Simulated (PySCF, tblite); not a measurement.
Species: CH8ClO2Si3 (doublet state).
Geometry (GFN2-xTB, Å), atoms numbered from 1 in this order:
```
atom  x, y, z in Å
Si1    3.1881    0.0573   -0.0204
O2     1.9003   -0.5133    0.7956
C3     0.5889   -0.4837    0.5806
Si4   -0.2183    0.2215   -0.9215
O5    -1.8218   -0.0092   -0.7383
Si6   -3.2926   -0.0161   -0.0956
Cl7   -3.1520    0.0032    1.9030
H8     4.2370   -0.5056    0.8149
H9     3.1676    1.5204   -0.0422
H10    3.1901   -0.4358   -1.3984
H11    0.0291   -0.9442    1.3878
H12    0.0772   -0.4901   -2.1697
H13   -0.0214    1.6685   -1.0732
H14   -3.9092   -1.2619   -0.5229
H15   -3.9674    1.1970   -0.5330
```

Jobs on this species (15 atoms, 89 electrons) with PySCF (density fitting) and tblite. Hardware of each: one thread of an Arm Neoverse V1, no GPU, on a shared host. Other jobs ran on the host; a repeat could differ by tens of per cent or more.

```tsv
level and settings	work	basis functions	SCF cycles	wall time
GFN2-xTB	Hessian by finite differences	–	–	–
UKS B3LYP, pcH-1 on C Cl H O Si, non-relativistic, mean-field spin-orbit, GIAO	unrestricted SCF, g, hyperfine, density and orbital grids written	295	?	?
GFN2-xTB	L-BFGS relaxation	–	–	–
```

Task: Fill in the missing figures.

Result: 
- UKS B3LYP, pcH-1 on C Cl H O Si, non-relativistic, mean-field spin-orbit, GIAO; unrestricted SCF, g, hyperfine, density and orbital grids written: 2.4 min, 12 SCF cycles
